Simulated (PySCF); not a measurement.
**[La(COT)2]− at several levels of theory**

Computed with PySCF 2.14.0 (density fitting, no spin-orbit coupling) at the geometry relaxed with PBE:

```xyz
33
[La(COT)2]− (singlet)
La    0.0000    0.0000    0.0000
C     1.7969    0.4832    2.1421
C     0.9290    1.6123    2.1421
C    -0.4832    1.7969    2.1421
C    -1.6123    0.9290    2.1421
C    -1.7969   -0.4832    2.1421
C    -0.9290   -1.6123    2.1421
C     0.4832   -1.7969    2.1421
C     1.6123   -0.9290    2.1421
H     2.8599    0.7689    2.0651
H     1.4786    2.5660    2.0651
H    -0.7689    2.8599    2.0651
H    -2.5660    1.4786    2.0651
H    -2.8599   -0.7689    2.0651
H    -1.4786   -2.5660    2.0651
H     0.7689   -2.8599    2.0651
H     2.5660   -1.4786    2.0651
C     1.7969   -0.4832   -2.1421
C     0.9290   -1.6123   -2.1421
C    -0.4832   -1.7969   -2.1421
C    -1.6123   -0.9290   -2.1421
C    -1.7969    0.4832   -2.1421
C    -0.9290    1.6123   -2.1421
C     0.4832    1.7969   -2.1421
C     1.6123    0.9290   -2.1421
H     2.8599   -0.7689   -2.0651
H     1.4786   -2.5660   -2.0651
H    -0.7689   -2.8599   -2.0651
H    -2.5660   -1.4786   -2.0651
H    -2.8599    0.7689   -2.0651
H    -1.4786    2.5660   -2.0651
H     0.7689    2.8599   -2.0651
H     2.5660    1.4786   -2.0651
```

```
    level                                              basis    state  HOMO (eV)  gap (eV)  charge on La1 (e)  population of f-type functions on La1 (polarisation alone where 4f lies in the core)  dipole about the centre of mass (D)  largest force component (eV/Å)
      PBE  La lcecp-1-SVP with ECP46, C def2-SVP, H def2-SVP  singlet      -0.35      2.44               0.45                                                                                  0.07                                 0.00                            0.00
       HF                                           the same  singlet      -2.40      7.45               1.25                                                                                  0.07                                 0.00                            0.68
CAM-B3LYP                                           the same  singlet      -2.06      5.81               0.57                                                                                  0.08                                 0.00                            0.31
    TPSSh                                           the same  singlet      -0.63      3.12               0.67                                                                                  0.07                                 0.00                            0.26
```

In the lcecp rows the 4f levels are missing from HOMO and gap, and the state counts the valence alone.

Charges are Mulliken's, which hang on the basis. The relaxation used the grid (50, 194), these runs (75, 302) or, all-electron (x2c bases, spin-free X2C Hamiltonian), (99, 590).

What does revPBE with La lcecp-1-SVP with ECP46, C def2-SVP, H def2-SVP give here?

state singlet, HOMO (eV) -0.29, gap (eV) 2.49, charge on La1 (e) 0.54, population of f-type functions on La1 (polarisation alone where 4f lies in the core) 0.08, dipole about the centre of mass (D) 0.00, largest force component (eV/Å) 0.15. Time: 51 s on 8 threads of Arm Neoverse N1, with other jobs on the host, from an already converged density.

In the first row's basis the gap widens with exact exchange: 2.4 to 2.5 eV for PBE, revPBE (none); 3.1 eV for TPSSh (a fixed share); 5.8 to 7.4 eV for CAM-B3LYP, Hartree–Fock (rising or full at long range).
